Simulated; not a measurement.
Gas-phase electronic energies from the program, PBE0-D4/def2-TZVP geometries. CBS: MP2 limit from def2 TZ/QZ plus the TZ coupled-cluster correction, frozen cores. Functionals use def2-TZVPP. B3LYP here is the variant with VWN-RPA as its local correlation; programs differ in this. def2 core potentials past Kr. For Te outer-core shells are correlated without core-valence functions, which leaves a few kJ/mol of doubt a bond. Each species was taken in one conformer, which may not be the lowest.

Consider the ligand exchange at a B–O bond: `[CH3][Al]([CH3])[O]B(O)O` + `C[SiH2][TeH]` → `C[SiH2][Te]B(O)O` + `[CH3][Al]([CH3])[OH]`.

```json
{"level": "r2SCAN-D4", "ΔE (kJ/mol)": "92.9", "difference from CCSD(T)/CBS": "3.8"}
{"level": "PBE0-D4", "ΔE (kJ/mol)": "89.3", "difference from CCSD(T)/CBS": "0.2"}
{"level": "B3LYP-D4", "ΔE (kJ/mol)": "97.0", "difference from CCSD(T)/CBS": "7.9"}
{"level": "ωB97X-V", "ΔE (kJ/mol)": "95.0", "difference from CCSD(T)/CBS": "5.9"}
{"level": "ωB97M-V", "ΔE (kJ/mol)": "95.3", "difference from CCSD(T)/CBS": "6.2"}
{"level": "B2PLYP", "ΔE (kJ/mol)": "96.4", "difference from CCSD(T)/CBS": "7.3"}
{"level": "PBE", "ΔE (kJ/mol)": "84.4", "difference from CCSD(T)/CBS": "-4.7"}
{"level": "r2SCAN", "ΔE (kJ/mol)": "93.2", "difference from CCSD(T)/CBS": "4.1"}
{"level": "HF/def2-TZVPP", "ΔE (kJ/mol)": "123.1", "difference from CCSD(T)/CBS": "34.0"}
{"level": "MP2/def2-TZVPP", "ΔE (kJ/mol)": "82.8", "difference from CCSD(T)/CBS": "-6.3"}
{"level": "CCSD/def2-TZVPP", "ΔE (kJ/mol)": "99.5", "difference from CCSD(T)/CBS": "10.4"}
{"level": "MP2/def2-QZVPP", "ΔE (kJ/mol)": "80.3", "difference from CCSD(T)/CBS": "-8.8"}
{"level": "SCS-MP2/def2-QZVPP", "ΔE (kJ/mol)": "88.6", "difference from CCSD(T)/CBS": "-0.5"}
{"level": "HF/CBS(def2)", "ΔE (kJ/mol)": "123.8", "difference from CCSD(T)/CBS": "34.7"}
{"level": "MP2/CBS(def2)", "ΔE (kJ/mol)": "78.1", "difference from CCSD(T)/CBS": "-11.0"}
{"level": "CCSD/CBS(def2)", "ΔE (kJ/mol)": "94.7", "difference from CCSD(T)/CBS": "5.6"}
{"level": "CCSD(T)/CBS", "ΔE (kJ/mol)": "89.1", "difference from CCSD(T)/CBS": "0"}
```

Largest T1 diagnostic among the species: 0.012.

In def2-TZVPP, CCSD(T) changes the Hartree–Fock value by −29.3 kJ/mol (the triples alone add −5.7 kJ/mol) and MP2 changes it by −40.3 kJ/mol. The D4 term adds −4.8 kJ/mol with B3LYP and −2.2 kJ/mol with PBE0; it sums over pairs of atoms, weighted by their polarisabilities, and B3LYP, whose exchange is more repulsive, gets the larger term. From PBE to PBE0 (25 % exact exchange), in def2-TZVPP and without D4, ΔE moves by +7.2 kJ/mol.

CCSD(T)/CBS has its own doubt, a few kJ/mol and more with outer-core shells, so smaller differences from it don't rank the levels.

Wall times of runs on species here (9 to 15 atoms): PBE0-D4/def2-TZVPP single point (4 runs), 2.2 to 6.5 s each on 2 threads, plus one NVIDIA H100 GPU for 2 of the runs; r2SCAN-D4/def2-TZVPP single point (4 runs), 2.3 to 11 s each on 2 threads, plus one NVIDIA H100 GPU for 2 of the runs; wB97M-V/def2-TZVPP single point (4 runs), 3.7 to 25 s each on 2 threads, plus one NVIDIA H100 GPU for 2 of the runs; MP2/def2-QZVPP single point (4 runs), 4 to 44 s each on 2 threads, plus one NVIDIA H100 GPU for 2 of the runs; PBE0-D4/def2-TZVP relaxation (4 runs), 22 s to 1.9 min each on 2 threads, plus one NVIDIA H100 GPU for 2 of the runs; PBE0-D4/def2-TZVP vibrational analysis (2 runs), 2.1 to 4.7 min each on 2 threads. The processor was AMD EPYC 7R13 (where recorded). Some hosts and some GPUs were shared, and the program was a development build.
